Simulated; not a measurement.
Problem. These are the eigenvalues of the occupied orbitals of an atom or ion with whole-number occupations (eV). All-electron calculation, scalar-relativistic Kohn-Sham, LDA (Slater exchange, Perdew-Zunger correlation), spin-polarised, spherical densities, point nucleus. Program: a radial shooting solver on a logarithmic mesh with Libxc functionals.

1s down: -135736.9
1s up: -135736.9
2s up: -26013.24
2s down: -26013.21
2p up: -21061.41
2p down: -21061.38
3s up: -6697.507
3s down: -6697.018
3p up: -5344.888
3p down: -5344.376
3d up: -4292.237
3d down: -4291.820
4s up: -1766.493
4s down: -1766.131
4p up: -1326.332
4p down: -1325.997
4d up: -925.9487
4d down: -925.5798
4f up: -515.6172
4f down: -515.1047
5s up: -403.2999
5s down: -401.7776
5p up: -262.9379
5p down: -261.0573
5d up: -127.3568
5d down: -125.2088
6s up: -57.3919
6s down: -55.4984
6p up: -24.9379
6p down: -23.5950
5f up: -5.0856
7s up: -4.2661
7s down: -4.0855
5f down: -3.0936

Which element is it, and in what charge state? The configuration may be excited. Open shells, if any, are filled with parallel spins first.

Solution. Z = 98, californium, charge 0: Cf in [Rn] 5f10 7s2. The list shows which subshells hold electrons but not how many an open one holds; the 1s level, -4988.2 hartree, gives Z - s = 99.9 by -(Z - s)^2/2, which with screening and relativity narrows Z to a few neighbours, and the depths of the outer levels then fix element, charge and occupations together.

Time and hardware: the calculation behind this took 0.51 s of wall time on one thread (processor not recorded).
